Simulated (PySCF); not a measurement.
# EPR parameters of C5H10NOSi

C5H10NOSi (doublet state).
Geometry (GFN2-xTB, Å), atoms numbered from 1 in this order:
```xyz
18
C5H10NOSi angstrom
C      3.5469    0.9414    0.7067
N      2.4420    0.5358    0.4262
Si     1.1713    0.2777   -0.7172
C     -0.3207    1.3179   -0.1822
C     -1.5871    0.5182   -0.4873
C     -1.5263   -0.8825    0.1184
C     -0.5082   -1.7701   -0.5885
O      0.8012   -1.2835   -0.4871
H      4.3303    1.3754    0.0978
H      1.5066    0.4986   -2.1300
H     -0.3696    2.2815   -0.6875
H     -0.2816    1.5245    0.8886
H     -1.7166    0.4336   -1.5700
H     -2.4627    1.0422   -0.0933
H     -1.2492   -0.8063    1.1718
H     -2.5039   -1.3641    0.0508
H     -0.7753   -1.8631   -1.6494
H     -0.5058   -2.7710   -0.1445
```

The hyperfine couplings belong to this conformer and change with its torsions.

The species is `[H]/[C]=N\[Si@@H]1CCCCO1` [radical].

Method: UKS B3LYP, pcH-1 on C H N O Si, non-relativistic, mean-field spin-orbit, GIAO (PySCF 2.14.0). Geometry: GFN2-xTB, one conformer, isolated molecule. A GFN2-xTB geometry isn't a minimum of the functional, and hyperfine couplings can be far from their values at a DFT geometry. No stability test was run, so a lower SCF solution isn't excluded.

```
g1, g2, g3        : 1.99833, 2.00210, 2.00312
g_iso             : 2.00118
Form of g         : rhombic: the two nearest values differ by 21 % of g3 − g1
⟨S²⟩              : 0.7529 (exact 0.7500)
α and β electrons : 35, 34
Total energy      : -616.03706 Eh
Basis functions   : 310
```

Isotropic coupling and dipolar principal values T1 to T3, in mT; ρ(0) is the spin density at the nucleus (MHz turned into mT with g_iso):

| atom | isotope | a_iso | of which spin–orbit | T1 | T2 | T3 | Mulliken spin population | ρ(0) (bohr⁻³) |
| --- | --- | --- | --- | --- | --- | --- | --- | --- |
| C1 | 13C | 14.48 | -0.01 | -1.78 | -1.53 | 3.31 | 0.62 | 0.3610 |
| N2 | 14N | 2.22 | 0.00 | -0.52 | -0.35 | 0.87 | 0.19 | 0.1925 |
| Si3 | 29Si | -2.88 | 0.00 | -0.71 | 0.31 | 0.39 | 0.07 | 0.0909 |
| C4 | 13C | -0.09 | 0.00 | -0.01 | 0.00 | 0.01 | 0.00 | -0.0022 |
| C5 | 13C | 0.02 | 0.00 | -0.01 | 0.00 | 0.01 | 0.00 | 0.0004 |
| C6 | 13C | 0.00 | 0.00 | -0.01 | 0.00 | 0.01 | 0.00 | -0.0001 |
| C7 | 13C | 0.01 | 0.00 | -0.01 | 0.00 | 0.01 | 0.00 | 0.0002 |
| O8 | 17O | 0.09 | 0.00 | -0.01 | 0.00 | 0.02 | 0.00 | -0.0040 |
| H9 | 1H | 9.03 | 0.00 | -0.65 | -0.20 | 0.85 | 0.10 | 0.0566 |
| H10 | 1H | 1.23 | 0.00 | -0.11 | -0.04 | 0.15 | 0.03 | 0.0077 |
| H11 | 1H | 0.02 | 0.00 | -0.04 | -0.03 | 0.07 | 0.00 | 0.0001 |
| H12 | 1H | -0.01 | 0.00 | -0.06 | -0.05 | 0.11 | 0.00 | -0.0001 |
| H13 | 1H | 0.02 | 0.00 | -0.02 | -0.02 | 0.04 | 0.00 | 0.0001 |
| H14 | 1H | 0.01 | 0.00 | -0.02 | -0.01 | 0.03 | 0.00 | 0.0001 |
| H15 | 1H | 0.00 | 0.00 | -0.03 | -0.02 | 0.05 | 0.00 | 0.0000 |
| H16 | 1H | 0.00 | 0.00 | -0.01 | -0.01 | 0.02 | 0.00 | 0.0000 |
| H17 | 1H | 0.01 | 0.00 | -0.02 | -0.02 | 0.04 | 0.00 | 0.0001 |
| H18 | 1H | 0.00 | 0.00 | -0.02 | -0.02 | 0.04 | 0.00 | 0.0000 |

Largest spin populations (Mulliken): C1 (+0.62), N2 (+0.19), H9 (+0.10) and Si3 (+0.07).

Axes: g1 points within 8° of the C1–N2 bond.

Under fast tumbling the dipolar parts average out, and these isotropic splittings remain: 1 × 1H (H9, I = 1/2, 2 lines) with 9.03 mT, 1 × 14N (N2, I = 1, 3 lines) with 2.22 mT and 1 × 1H (H10, I = 1/2, 2 lines) with 1.23 mT.

The 29Si coupling of Si3 (-80.7 MHz) shows only in satellite lines or after enrichment, since that isotope makes up about 4.7 % of natural silicon.

The 13C coupling of C1 (405.6 MHz) shows only in satellite lines or after enrichment, since that isotope makes up about 1.07 % of natural carbon.

Time: 2.2 min wall (grids of density and orbitals included); peak memory 1.1 GiB. Hardware: Arm Neoverse V2, one thread (shared host).
